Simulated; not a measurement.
Problem. The mean radii <r> (bohr) of the occupied orbitals of an atom or ion are listed with their occupations. All-electron calculation, non-relativistic Kohn-Sham, r2SCAN, spin-polarised, spherical densities, point nucleus; meta-GGA in the generalised Kohn-Sham scheme. Program: a radial shooting solver on a logarithmic mesh with Libxc functionals.

| orbital | occ. | <r> |
|---|---|---|
| 1s down | 1 | 0.01439 |
| 1s up | 1 | 0.01439 |
| 2s up | 1 | 0.05992 |
| 2s down | 1 | 0.05992 |
| 2p up | 3 | 0.05046 |
| 2p down | 3 | 0.05046 |
| 3s up | 1 | 0.1476 |
| 3s down | 1 | 0.1476 |
| 3p up | 3 | 0.1396 |
| 3p down | 3 | 0.1396 |
| 3d up | 5 | 0.1204 |
| 3d down | 5 | 0.1204 |
| 4s up | 1 | 0.3073 |
| 4s down | 1 | 0.3073 |
| 4p up | 3 | 0.3049 |
| 4p down | 3 | 0.3049 |
| 4d up | 5 | 0.2972 |
| 4d down | 5 | 0.2972 |
| 4f up | 7 | 0.2770 |
| 4f down | 7 | 0.2770 |
| 5s up | 1 | 0.6142 |
| 5s down | 1 | 0.6143 |
| 5p up | 3 | 0.6327 |
| 5p down | 3 | 0.6328 |
| 5d up | 5 | 0.6803 |
| 5d down | 5 | 0.6803 |
| 6s up | 1 | 1.369 |
| 6s down | 1 | 1.358 |
| 5f up | 7 | 0.8468 |
| 5f down | 7 | 0.8433 |
| 6p up | 3 | 1.516 |
| 6p down | 3 | 1.502 |
| 6d up | 2 | 2.109 |
| 7s up | 1 | 3.465 |
| 7s down | 1 | 3.628 |

Name the element and its charge. Open shells, if any, are filled with parallel spins first.

Solution. Z = 105, dubnium, charge +1: Db+ in [Rn] 5f14 6d2 7s2. The 1s radius gives Z: for a bare nucleus <r> = 1.5/Z, 0.01429 bohr for Z = 105, and screening makes it slightly larger (0.01439 here). The occupations add up to 104, and the charge is Z minus that.

The run behind this needed 0.3 s on one thread (processor not recorded).
